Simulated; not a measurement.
Reaction (substitution at a C–C bond): `C/C=C(\O)Br` + `BNCO` → `BNCOC` + `C=C(O)Br`

Calculated with an electronic-structure code (gas phase, PBE0-D4/def2-TZVP geometries, no zero-point term in ΔE). CBS: MP2 limit from def2 TZ/QZ plus the TZ coupled-cluster correction, frozen cores. DFT in def2-TZVPP. For Br outer-core shells are correlated without core-valence functions, which leaves a few kJ/mol of doubt a bond. Scalar relativity is left out up to krypton. Each species was taken in one conformer, which may not be the lowest.

Problem. Is it downhill or uphill in electronic energy at CCSD(T)/CBS, and by how much? (Best estimate.)

Solution. The calculation gave: Uphill: ΔE = +63.5 kJ/mol.

Problem. What do these levels give: r2SCAN-D4, B2PLYP, HF/def2-TZVPP, SCS-MP2/def2-TZVPP, SCS-MP2/def2-QZVPP, MP2/CBS(def2)? (Estimate.)

Solution. Computed: r2SCAN-D4 60.4, B2PLYP 58.5, HF/def2-TZVPP 49.3, SCS-MP2/def2-TZVPP 59.7, SCS-MP2/def2-QZVPP 61.7, MP2/CBS(def2) 67.8 kJ/mol.

Largest T1 diagnostic among the species: 0.012.

In def2-TZVPP, CCSD(T) changes the Hartree–Fock value by +11.0 kJ/mol (the triples alone add +1.2 kJ/mol) and MP2 changes it by +15.3 kJ/mol.

Wall-clock times of runs on species here (7 to 13 atoms): PBE0-D4/def2-TZVPP single point (4 runs), 2.6 to 3.1 s each; CCSD(T)/def2-TZVPP single point (4 runs), 74 s to 4 min each. They ran on 2 to 4 threads of Arm Neoverse V1 or Arm Neoverse V2. The hosts were shared, so the times are rough. The program was a development build.
